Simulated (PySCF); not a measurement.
Structure problem from calculated spectra and properties.

Formula: C6H18InN.

* Dipole: 3.49 D [B3LYP/def2-SVPD]
* 1H NMR: chemical shifts (computed TMS as zero) by class: 1.16 (9 H), 1.10 (3 H), 0.34 (6 H) ppm [GIAO PBE0/pcSseg-1 (def2-TZVP on In)]
* Polarisability: 128.3 au [B3LYP/def2-SVPD]
* UV, strongest line: among the 10 lowest singlet transitions: S3/S4 at 5.15 eV (241 nm, f = 0.088 summed over these states) [TDDFT B3LYP/def2-SVPD]
* NMR, other nuclei: isotropic shieldings of nuclei other than C and H, by class: 248 (1 N) ppm [GIAO PBE0/pcSseg-1 (def2-TZVP on In)]
* Triplet: lowest triplet excitation (Tamm–Dancoff): 4.29 eV [TDA B3LYP/def2-SVPD]
* Rotational structure: rotational constants A, B, C: 1.118, 1.113, 0.749 GHz [PBE0-D3(BJ)/def2-SVP]
* 13C NMR: chemical shifts (computed TMS as zero) by class: 14.8 (3 C), 1.4 (3 C) ppm [GIAO PBE0/pcSseg-1 (def2-TZVP on In)]

The electronic properties come from PySCF, for the isolated species, density fitting. Levels stand in brackets. The structure is a single PBE0-D3(BJ)/def2-SVP conformer in the gas phase; no vibrational or solvent corrections. Atoms past krypton carry effective core potentials; spin–orbit coupling is left out. NMR classes are plain means over equivalent atoms (diastereotopic ones count apart unless rotation or inversion swaps them), as if these changed places fast.

**Question.** Give a SMILES that accounts for the data.

**Answer.** 6 carbons fall into 2 classes; from least to most shielded: carbon bonded to C and 3 H (14.8 ppm, 3 C), carbon bonded to C, In and 2 H (1.4 ppm, 3 C). Hydrogen classes from least to most shielded: 9 H on 3 like atoms (carbon bonded to C and 3 H) (1.16 ppm, a mean of values up to 1.0 ppm apart in this geometry), 3 H on a nitrogen bonded to In and 3 H (1.10 ppm), 6 H on 3 like atoms (carbon bonded to C, In and 2 H) (0.34 ppm). The other shieldings belong to: 248 ppm, nitrogen bonded to In and 3 H. The optimised geometry has point group C3 and is an oblate symmetric top (the spread among constants that symmetry makes equal is optimisation noise). Structure: `C[CH2][In](<-[NH3])([CH2]C)[CH2]C` (In(NH3)Et3). The assignments are read from this structure; whether some other isomer fits the data as well wasn't checked. NMR values of atoms bound to In lack the spin–orbit term that these neighbours bring.

Wall times with 26 atoms in the input: PBE0/pcSseg-1 In:def2-TZVP NMR shielding, 3.3 min; TDDFT B3LYP/def2-SVPD, 4.2 min; PBE0-D3(BJ)/def2-SVP geometry optimisation, 20 min. They ran on one thread of AMD EPYC. This isn't a like-for-like benchmark. The hosts were shared with other jobs.
